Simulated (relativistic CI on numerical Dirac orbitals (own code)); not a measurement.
# Radial parameters of Rn³⁶⁺

Calculated at this level of theory: Dirac-Coulomb-Breit CI, KLI orbitals optimised for each configuration, QED by a radiative potential, unscaled Slater integrals (own radial code, finite nucleus).

Slater integrals F^k, G^k are unscaled and averaged over j, outside the closed core [Ar] 3d10; ζ comes from projecting the Hamiltonian with its Breit term on Σ l·s of the shell.

- 4s2 4p6 4d10 4f4: F^2(4f,4f) = 307420, F^4(4f,4f) = 200930, F^6(4f,4f) = 147110, ζ(4f) = 21371 cm⁻¹; <r>(4f) = 0.3432, <r^2>(4f) = 0.1345 (bohr units).
- 4s2 4p6 4d10 4f3 5s: F^2(4f,4f) = 309960, F^4(4f,4f) = 202690, F^6(4f,4f) = 148440, ζ(4f) = 21780, G^3(4f,5s) = 40401 cm⁻¹; <r>(4f) = 0.3408, <r^2>(4f) = 0.1325, <r>(5s) = 0.6178, <r^2>(5s) = 0.4258 (bohr units).
- 4s2 4p5 4d10 4f5: ζ(4p) = 959710, F^2(4f,4f) = 306920, F^4(4f,4f) = 200580, F^6(4f,4f) = 146850, F^2(4p,4f) = 282730, G^2(4p,4f) = 228160, G^4(4p,4f) = 166310, ζ(4f) = 21142 cm⁻¹; <r>(4p) = 0.3574, <r^2>(4p) = 0.1449, <r>(4f) = 0.3437, <r^2>(4f) = 0.1348 (bohr units).

Averages of the first 10 configurations, taken without configuration mixing, which lowers the lowest level and can move excited configurations by several eV; other configurations of the list can lie among them:

| Configuration | Parity | States | Average energy above the lowest level (eV) |
| --- | --- | --- | --- |
| 4s2 4p6 4d10 4f4 | even | 1001 | 30.9 |
| 4s2 4p6 4d10 4f3 5s | odd | 728 | 295.7 |
| 4s2 4p5 4d10 4f5 | even | 12012 | 643.2 |
| 4s2 4p6 4d10 4f2 5s2 | even | 91 | 574.4 |
| 4s2 4p6 4d10 4f2 5s 5p | odd | 1092 | 676.8 |
| 4s2 4p6 4d10 4f3 5d | odd | 3640 | 530.0 |
| 4s 4p6 4d10 4f5 | odd | 4004 | 907.0 |
| 4s2 4p6 4d10 4f2 5p2 | even | 1365 | 786.4 |
| 4s2 4p6 4d9 4f3 5s2 | odd | 3640 | 865.8 |
| 4s2 4p6 4d10 4f3 6s | odd | 728 | 756.5 |

The calculation behind this took 2.5 s (wall time) on one thread (processor not recorded).
